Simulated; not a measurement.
Species: Pa II. Configuration: [Rn] 5f2 7s2. All-electron calculation, scalar-relativistic Kohn-Sham, MS2 meta-GGA, spin-unpolarised, spherical densities, finite nucleus; meta-GGA in the generalised Kohn-Sham scheme; Fermi nuclear charge, rms radius 5.6995 fm. Program: a radial shooting solver on a logarithmic mesh with Libxc functionals.

Normalised radial functions P(r) = r R(r), r in bohr:

r,5p,6p
0.001427,0.0088,0.0035
0.001949,0.0145,0.0058
0.002684,0.0241,0.0096
0.003697,0.0396,0.0159
0.00505,0.0636,0.0255
0.006955,0.1013,0.0406
0.009502,0.1548,0.0620
0.01309,0.2282,0.0914
0.01788,0.3109,0.1245
0.02462,0.3813,0.1525
0.0339,0.3830,0.1529
0.04632,0.2493,0.0989
0.06378,-0.0597,-0.0253
0.08714,-0.4183,-0.1684
0.12,-0.5321,-0.2105
0.1653,-0.1049,-0.0339
0.2258,0.5835,0.2393
0.3109,0.7214,0.2668
0.4247,-0.1107,-0.1009
0.5849,-1.1515,-0.4536
0.8055,-1.3145,-0.2272
1.1,-0.7409,0.4192
1.515,-0.2163,0.8551
2.07,-0.0324,0.7529
2.851,-0.0019,0.3834
3.895,0.0000,0.1185
5.364,0.0000,0.0202
7.387,0.0000,0.0014
10.09,0.0000,0.0000

5p: eigenvalue -205.13 eV, 3 radial nodes at r = 0.0606, 0.173, 0.412 bohr, <r> = 0.768 bohr, 90 % of the charge inside 1.09 bohr. 6p: eigenvalue -29.656 eV, 4 radial nodes at r = 0.0604, 0.172, 0.397, 0.907 bohr, <r> = 1.85 bohr, 90 % of the charge inside 2.66 bohr.

Run time: the run behind this took 0.18 s (wall time) on one thread (processor not recorded).
